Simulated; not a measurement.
The radium ion Ra74+, 14 electrons, occupied as [Ne] 3s2 3p2. Method: non-relativistic Kohn-Sham, LDA (Slater exchange, Perdew-Wang correlation), spin-unpolarised, spherical densities, point nucleus; relativity is left out, which matters for an element this heavy; computed with a radial shooting solver on a logarithmic mesh with Libxc functionals.

Normalised radial functions P(r) = r R(r), r in bohr:

r,3s
0.0006368,0.1747
0.0007903,0.2139
0.0009808,0.2609
0.001217,0.3170
0.001511,0.3830
0.001875,0.4597
0.002327,0.5470
0.002888,0.6439
0.003585,0.7474
0.004485,0.8557
0.005566,0.9512
0.006908,1.0232
0.008573,1.0512
0.01064,1.0089
0.01321,0.8664
0.01639,0.5959
0.02034,0.1831
0.02525,-0.3560
0.03158,-0.9759
0.0392,-1.4930
0.04865,-1.7342
0.06038,-1.4978
0.07494,-0.6814
0.093,0.5916
0.1154,1.9191
0.1433,2.7563
0.1778,2.7449
0.2224,1.9703
0.2761,1.0279
0.3426,0.3697
0.4252,0.0855
0.5278,0.0116

3s: eigenvalue -9222.5 eV, 2 radial nodes at r = 0.0220, 0.0846 bohr, <r> = 0.166 bohr, 90 % of the charge inside 0.239 bohr.

The run behind this took 0.04 s (wall time) on one thread (processor not recorded).
